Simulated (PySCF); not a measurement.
PySCF input (TPSSh/def2-TZVPD):

```python
from pyscf import gto, scf, dft

mol = gto.M(
    atom='''
    Te   -0.06610648    0.11224322    0.29641934
    F    -1.18677056   -1.05984151   -0.54447816
    F     0.10753390    1.24286059   -1.12777608
    F     1.46118522   -0.83153545   -0.04039083
    ''',
    basis='def2-tzvpd',
    ecp='def2-tzvp',
    charge=1,
    spin=0,
    verbose=4,
)

mf = dft.RKS(mol, xc='tpssh').density_fit(auxbasis='def2-universal-jkfit')
mf.grids.level = 3
mf.conv_tol = 1e-9
mf.max_cycle = 100
mf.max_memory = 1500
mf.kernel()
if not mf.converged:
    mf = mf.newton()
    mf.kernel(mf.make_rdm1())
mf.analyze()
```

Output:

```
ECP def2-tzvp not found for  F
PySCF version 2.14.0

[INPUT] verbose = 4
[INPUT] num. atoms = 4
[INPUT] num. electrons = 50
[INPUT] charge = 1
[INPUT] spin (= nelec alpha-beta = 2S) = 0
[INPUT] symmetry False subgroup None
[INPUT] Mole.unit = angstrom
[INPUT] Symbol           X                Y                Z      unit          X                Y                Z       unit  Magmom
[INPUT]  1 Te    -0.066106480000   0.112243220000   0.296419340000 AA   -0.124923142259   0.212108945139   0.560151370624 Bohr   0.0
[INPUT]  2 F     -1.186770560000  -1.059841510000  -0.544478160000 AA   -2.242671331097  -2.002810189345  -1.028914603207 Bohr   0.0
[INPUT]  3 F      0.107533900000   1.242860590000  -1.127776080000 AA    0.203209620106   2.348666126115  -2.131187921036 Bohr   0.0
[INPUT]  4 F      1.461185220000  -0.831535450000  -0.040390830000 AA    2.761239883062  -1.571374263367  -0.076327606644 Bohr   0.0

nuclear repulsion = 235.255884955426
number of shells = 61
number of NR pGTOs = 266
number of NR cGTOs = 179
basis = def2-tzvpd
ecp = def2-tzvp

******** <class 'pyscf.df.df_jk.DFRKS'> ********
method = DFRKS
initial guess = minao
damping factor = 0
level_shift factor = 0
DIIS = <class 'pyscf.scf.diis.CDIIS'>
diis_start_cycle = 1
diis_space = 8
diis_damp = 0
SCF conv_tol = 1e-09
SCF conv_tol_grad = None
SCF max_cycles = 100
direct_scf = False
XC library pyscf.dft.libxc version 7.1.2
    S. Lehtola, C. Steigemann, M. J. T. Oliveira, and M. A. L. Marques,  SoftwareX 7, 1–5 (2018)
XC functionals = tpssh
    V. N. Staroverov, G. E. Scuseria, J. Tao, and J. P. Perdew,  J. Chem. Phys. 119, 12129 (2003)
radial grids:
    Treutler-Ahlrichs [JCP 102, 346 (1995); DOI:10.1063/1.469408] (M4) radial grids

becke partition: Becke, JCP 88, 2547 (1988); DOI:10.1063/1.454033
pruning grids: <function nwchem_prune>
grids dens level: 3
symmetrized grids: False
atomic radii adjust function: <function treutler_atomic_radii_adjust>
small_rho_cutoff = 0
Set gradient conv threshold to 3.16228e-05
Initial guess from minao.
tot grids = 64744
******** <class 'pyscf.df.df.DF'> ********
auxbasis = def2-universal-jkfit
init E= -526.272231322451
  HOMO = -0.874713305220236  LUMO = -0.703981609398598  gap/eV = 4.64585
cycle= 1 E= -566.060851945833  delta_E= -39.8  |g|= 3.05  |ddm|= 28.8
  HOMO = -0.43672095287118  LUMO = -0.177332458442054  gap/eV = 7.05832
cycle= 2 E= -565.856561794134  delta_E= 0.204  |g|= 3.36  |ddm|= 7.82
  HOMO = -0.568864401902804  LUMO = -0.323699487930276  gap/eV = 6.67128
[...]
cycle= 10 E= -567.293861666224  delta_E= -6.02e-10  |g|= 2.64e-05  |ddm|= 5.1e-05
  HOMO = -0.63519555600568  LUMO = -0.361820436200811  gap/eV = 7.43892
Extra cycle  E= -567.29386166566  delta_E= 5.64e-10  |g|= 6.46e-05  |ddm|= 5.09e-05
converged SCF energy = -567.29386166566
**** SCF Summaries ****
Total Energy =                        -567.293861665660188
Nuclear Repulsion Energy =             235.255884955425728
One-electron Energy =                -1339.356247021555419
Two-electron Energy =                  536.806500400469531
Two-electron Coulomb Energy =          588.664788282498421
DFT Exchange-Correlation Energy =      -51.858287882028947
HOMO-LUMO gap [eV] =                     7.438915913274039
**** MO energy ****
MO #1   energy= -24.8856659971196  occ= 2
MO #2   energy= -24.885638782201   occ= 2
MO #3   energy= -24.8856255383441  occ= 2
MO #4   energy= -6.60727328048768  occ= 2
MO #5   energy= -4.75227506197864  occ= 2
MO #6   energy= -4.75227449003063  occ= 2
MO #7   energy= -4.74662429398176  occ= 2
MO #8   energy= -1.97790796486968  occ= 2
MO #9   energy= -1.97790717714234  occ= 2
MO #10  energy= -1.97107474904724  occ= 2
MO #11  energy= -1.97107434099001  occ= 2
MO #12  energy= -1.96773998119731  occ= 2
MO #13  energy= -1.46525712662631  occ= 2
MO #14  energy= -1.4250451384868   occ= 2
MO #15  energy= -1.42503385957377  occ= 2
MO #16  energy= -0.939426260567934 occ= 2
MO #17  energy= -0.757931144429322 occ= 2
MO #18  energy= -0.757923748647747 occ= 2
MO #19  energy= -0.72946151233916  occ= 2
MO #20  energy= -0.687126720405494 occ= 2
MO #21  energy= -0.687122170149971 occ= 2
MO #22  energy= -0.667735885331789 occ= 2
MO #23  energy= -0.667729181432258 occ= 2
MO #24  energy= -0.661460207787056 occ= 2
MO #25  energy= -0.63519555600568  occ= 2
MO #26  energy= -0.361820436200811 occ= 0
MO #27  energy= -0.361819475109377 occ= 0
MO #28  energy= -0.300129712593883 occ= 0
MO #29  energy= -0.159301514185241 occ= 0
MO #30  energy= -0.104372227167285 occ= 0
MO #31  energy= -0.104371560414261 occ= 0
MO #32  energy= -0.1035499929679   occ= 0
MO #33  energy= -0.0842673222725377 occ= 0
MO #34  energy= -0.0842648707798261 occ= 0
MO #35  energy= -0.0828225029395213 occ= 0
MO #36  energy= -0.0649449734024281 occ= 0
MO #37  energy= -0.0649420537806515 occ= 0
MO #38  energy= -0.00973960539981141 occ= 0
MO #39  energy= -0.00247406835041024 occ= 0
MO #40  energy= -0.000859737279810182 occ= 0
MO #41  energy= -0.000859075289679591 occ= 0
MO #42  energy= 0.0124247399117021 occ= 0
MO #43  energy= 0.0124250986391341 occ= 0
MO #44  energy= 0.0201903691534986 occ= 0
MO #45  energy= 0.0201918944120216 occ= 0
MO #46  energy= 0.0286281966225652 occ= 0
MO #47  energy= 0.0737753834703718 occ= 0
MO #48  energy= 0.0965173723556656 occ= 0
MO #49  energy= 0.100001285135003  occ= 0
MO #50  energy= 0.100013545924911  occ= 0
MO #51  energy= 0.135105397625439  occ= 0
MO #52  energy= 0.137329956541975  occ= 0
MO #53  energy= 0.137331354473846  occ= 0
MO #54  energy= 0.15210596127      occ= 0
MO #55  energy= 0.15210700928105   occ= 0
MO #56  energy= 0.167419259331396  occ= 0
MO #57  energy= 0.243248484311085  occ= 0
MO #58  energy= 0.2432493806727    occ= 0
MO #59  energy= 0.266765433048078  occ= 0
MO #60  energy= 0.266785743642286  occ= 0
MO #61  energy= 0.278268920342923  occ= 0
MO #62  energy= 0.286993831624131  occ= 0
MO #63  energy= 0.385424657817568  occ= 0
MO #64  energy= 0.385433636900697  occ= 0
MO #65  energy= 0.438936154757149  occ= 0
MO #66  energy= 0.438940115558604  occ= 0
MO #67  energy= 0.452619811902586  occ= 0
MO #68  energy= 0.46446456056312   occ= 0
MO #69  energy= 0.464467230992755  occ= 0
MO #70  energy= 0.468513178894988  occ= 0
MO #71  energy= 0.468515380279396  occ= 0
MO #72  energy= 0.472889879753862  occ= 0
MO #73  energy= 0.503755859656051  occ= 0
MO #74  energy= 0.51936723412888   occ= 0
MO #75  energy= 0.519368526246911  occ= 0
MO #76  energy= 0.571857398765303  occ= 0
MO #77  energy= 0.57554379389215   occ= 0
MO #78  energy= 0.60869419161315   occ= 0
MO #79  energy= 0.60871136844846   occ= 0
MO #80  energy= 0.644495415527903  occ= 0
MO #81  energy= 0.779572545042336  occ= 0
MO #82  energy= 0.800337774313081  occ= 0
MO #83  energy= 0.800358457355444  occ= 0
MO #84  energy= 0.824311388757033  occ= 0
MO #85  energy= 0.847793633406721  occ= 0
MO #86  energy= 0.847805153910472  occ= 0
MO #87  energy= 0.86824471208761   occ= 0
MO #88  energy= 0.868262610373713  occ= 0
MO #89  energy= 0.879910498195859  occ= 0
MO #90  energy= 0.910394058055885  occ= 0
MO #91  energy= 0.910405173457498  occ= 0
MO #92  energy= 0.947680666242277  occ= 0
MO #93  energy= 1.04249440805158   occ= 0
MO #94  energy= 1.0505374774756    occ= 0
MO #95  energy= 1.05054523900614   occ= 0
MO #96  energy= 1.15143976412067   occ= 0
MO #97  energy= 1.15145843750398   occ= 0
MO #98  energy= 1.28841227003647   occ= 0
MO #99  energy= 1.35266026508968   occ= 0
MO #100 energy= 1.35266924005257   occ= 0
MO #101 energy= 1.93802654512224   occ= 0
MO #102 energy= 1.96573040573249   occ= 0
MO #103 energy= 1.98200763828644   occ= 0
MO #104 energy= 1.98201139100861   occ= 0
MO #105 energy= 1.99097487216253   occ= 0
MO #106 energy= 1.99098191576271   occ= 0
MO #107 energy= 1.99837476946058   occ= 0
```
